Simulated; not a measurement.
Computed with an electronic-structure code on PBE0-D4/def2-TZVP structures; ΔE is electronic, products minus reactants. CCSD(T)/CBS adds triple-zeta CCSD(T) − MP2 to the extrapolated MP2 energy (def2 sets, frozen cores). DFT in def2-TZVPP. B3LYP here is the variant with VWN-RPA as its local correlation; programs differ in this. One conformer a species, not always the lowest.

`N[SiH2]S[SiH](N)F` + `CS[SiH3]` → `CS[SiH](N)F` + `N[SiH2]S[SiH3]`  (redistribution)

| level | ΔE (kJ/mol) | difference from CCSD(T)/CBS |
| --- | --- | --- |
| r2SCAN-D4 | 5.1 | 2.4 |
| PBE0-D4 | 4.9 | 2.2 |
| ωB97X-V | 3.8 | 1.1 |
| ωB97M-V | 5.0 | 2.3 |
| PBE | 1.3 | -1.4 |
| r2SCAN | 4.0 | 1.3 |
| B3LYP | -0.9 | -3.6 |
| CCSD/def2-TZVPP | 3.6 | 0.9 |
| HF/CBS(def2) | -3.0 | -5.7 |
| CCSD/CBS(def2) | 1.4 | -1.3 |
| CCSD(T)/CBS | 2.7 | 0 |

Largest T1 diagnostic among the species: 0.011.

The D4 term adds +6.4 kJ/mol with B3LYP and +3.7 kJ/mol with PBE0; it sums over pairs of atoms, weighted by their polarisabilities, and B3LYP, whose exchange is more repulsive, gets the larger term. In def2-TZVPP, CCSD(T) changes the Hartree–Fock value by +6.8 kJ/mol (the triples alone add +1.3 kJ/mol) and MP2 changes it by +7.1 kJ/mol.

CCSD(T)/CBS has its own doubt, a few kJ/mol and more with outer-core shells, so smaller differences from it don't rank the levels.

Wall-clock times of runs on species here: CCSD(T)/def2-TZVPP single point (4 runs), 4 s to 3.3 min each. They ran on 2 to 4 threads of various AMD EPYC and Arm Neoverse processors, plus one NVIDIA H100 GPU for one of the runs. Shared hosts and GPUs; development build.
